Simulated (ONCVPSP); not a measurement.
# Cutoff test, U (Z = 92), ONCV

ONCVPSP 4.0.1 input, shortened (lines: element, Z, core and valence counts, functional; n l f; lmax; l rc ep ncon nbas qcut; lloc lpopt rc5 dvloc0; l nproj debl; icmod fcfact rcfact), BLYP, scalar-relativistic:

```
  U 92.00   13    5  -106131      upf
    1    0    2.00
    2    0    2.00
    2    1    6.00
    3    0    2.00
    3    1    6.00
    3    2   10.00
    4    0    2.00
    4    1    6.00
    4    2   10.00
    4    3   14.00
    5    0    2.00
    5    1    6.00
    5    2   10.00
    5    3    3.00
    6    0    2.00
    6    1    6.00
    6    2    1.00
    7    0    2.00
    3
    0    2.80    0.00    4    8    3.80
    1    1.80    0.00    4    9    4.40
    2    3.20    0.00    4    7    2.60
    3    1.70    0.00    4    9    9.10
    4    5    1.20    2.00
    0    3    3.50
    1    2    1.30
    2    2    1.00
    3    2    1.60
    3    4.75    1.55
```

Q: For each optimised wave give the share of its norm inside rc, the residual kinetic energy above qcut (Ha) and the cutoffs (Ha) for errors of 10, 1, 0.1 and 0.01 mHa per electron.

A:

```
         wave  norm inside rc  residual KE  10 mHa  1 mHa  0.1 mHa  0.01 mHa
           6s           0.989      1.1e-05     2.3    3.2      5.2       7.9
           7s           0.164      7.2e-05     2.0    4.3      7.1      24.5
s projector 3           0.130      1.4e-02     7.4   20.4     36.9      41.6
           6p           0.527      4.9e-03     8.3   31.7     80.0      92.7
p projector 2           0.133      3.6e-03     7.5   16.2     68.7     108.6
           6d           0.557      5.7e-03     3.1    7.0     15.3      17.7
d projector 2           0.163      1.8e-02     3.7    5.6      9.8      17.4
           5f           0.702      2.9e-05    29.7   34.9     39.0      71.2
f projector 2           0.074      3.7e-05    28.2   34.6     39.3      54.2
```

The occupied waves need 35 Ha and 80 Ha for 1 and 0.1 mHa. Note: ghosts flagged at negative energy: s at -25.0 eV, d at -8287.6 eV; GHOST(+) flagged for p at 21.0 eV. A true bound ghost makes a file unfit for plane-wave use. 2 of 4 tests not solved or not reliable.

Time and hardware: the ONCVPSP run behind this took 6.3 s on one thread (processor not recorded).
